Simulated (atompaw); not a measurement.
cobalt (Co) PAW (atompaw): all-electron and pseudo phase curves

atompaw 4.2.0.5 input, output lines left out:

```
Co 27
GGA-PBE scalarrelativistic loggrid 1500 logderivrange -3 5 201
4 4 3 0 0 0
4 0 1.5
4 1 0
3 2 7
0 0 0
c
c
c
v
c
c
v
v
2
2.75 2.35 2.60 2.55
y
1.65
n
y
0.5
n
y
0.15
n
custom rrkj gramschmidtortho besselshape
3 0 troulliermartins
1.80
1.80
2.75
2.75
0.80
0.80
```

The phase is arctan(r·u′/u) with u = r·R(r), unwrapped; energies in Ry, scanned from -3 to 5 Ry. A pole is an energy at which the radial function vanishes at the test radius. The pseudo phase is shifted by a multiple of π to meet the all-electron one at the reference energy, and phase errors are pseudo minus all-electron; the curves can meet again beyond the range given. Levels narrower than the energy grid can be missing from the lists of poles.

Q: For each channel, where are the poles, and over which energies does the pseudopotential scatter like the atom?

A:

```tsv
channel	radius (bohr)	reference energy (Ry)	poles, all-electron	poles, pseudo	unbroken range about the reference energy with phases within 0.05 rad	phase error 1 Ry above the reference energy (rad)
s	2.75	-0.66	0.64	-0.06, 0.64	below -0.1	-3.140
p	2.75	-0.31	1.57	1.56	below 3.4	-0.000
d	2.75	-0.91	-0.84, 3.24	-0.84, 3.29	the whole range	-0.000
```

Note: ghost state, extra bound levels that the all-electron valence spectrum of the same l lacks: s at -0.60 eV. A true bound ghost makes a file unfit for plane-wave use.

Phases in the p channel:

```json
{"E (Ry)": "-3.00", "all-electron": "1.333", "pseudo": "1.332"}
{"E (Ry)": "-2.52", "all-electron": "1.304", "pseudo": "1.303"}
{"E (Ry)": "-2.04", "all-electron": "1.262", "pseudo": "1.261"}
{"E (Ry)": "-1.56", "all-electron": "1.194", "pseudo": "1.194"}
{"E (Ry)": "-1.08", "all-electron": "1.064", "pseudo": "1.064"}
{"E (Ry)": "-0.60", "all-electron": "0.728", "pseudo": "0.728"}
{"E (Ry)": "-0.12", "all-electron": "-0.345", "pseudo": "-0.345"}
{"E (Ry)": "0.36", "all-electron": "-1.166", "pseudo": "-1.166"}
{"E (Ry)": "0.84", "all-electron": "-1.416", "pseudo": "-1.417"}
{"E (Ry)": "1.32", "all-electron": "-1.530", "pseudo": "-1.531"}
{"E (Ry)": "1.80", "all-electron": "-1.603", "pseudo": "-1.604"}
{"E (Ry)": "2.28", "all-electron": "-1.663", "pseudo": "-1.666"}
{"E (Ry)": "2.76", "all-electron": "-1.724", "pseudo": "-1.733"}
{"E (Ry)": "3.24", "all-electron": "-1.803", "pseudo": "-1.832"}
{"E (Ry)": "3.72", "all-electron": "-1.936", "pseudo": "-2.057"}
{"E (Ry)": "4.20", "all-electron": "-2.254", "pseudo": "-3.095"}
{"E (Ry)": "4.68", "all-electron": "-3.263", "pseudo": "-4.296"}
```

Time and hardware: the atompaw run behind this took 2.6 s of wall time on one thread (processor not recorded).
